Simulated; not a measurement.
Results of a calculation; reference values are marked as such.
All-electron atom: Ac5+ in [Hg] 6p4 (the NIST ground configuration). Level of theory: Dirac Kohn-Sham, PBE, spin-unpolarised, spherical densities, finite nucleus; open shells are shared between the two j in proportion to 2j + 1; Fermi nuclear charge, rms radius 5.6697 fm (a radial shooting solver on a logarithmic mesh with Libxc functionals).

Spin-orbit splittings of the eigenvalues, e(l+1/2) - e(l-1/2), with zeta = 2 splitting/(2l+1) and mean radii in bohr:

shell  occ.  splitting (eV)  zeta (eV)  <r> j=l-1/2  <r> j=l+1/2
2p        6            3250       2166      0.04833      0.05815
3p        6           742.0      494.6       0.1455       0.1632
3d       10           153.1      61.24       0.1410       0.1463
4p        6           190.1      126.7       0.3365       0.3723
4d       10           35.25      14.10       0.3709       0.3819
4f       14           8.881      2.537       0.3760       0.3815
5p        6           42.74      28.49       0.7472       0.8265
5d       10           6.243      2.497       0.9395       0.9679
6p        4           8.056      5.371        1.702        1.874

The run behind this took 0.21 s (wall time) on one thread (processor not recorded).
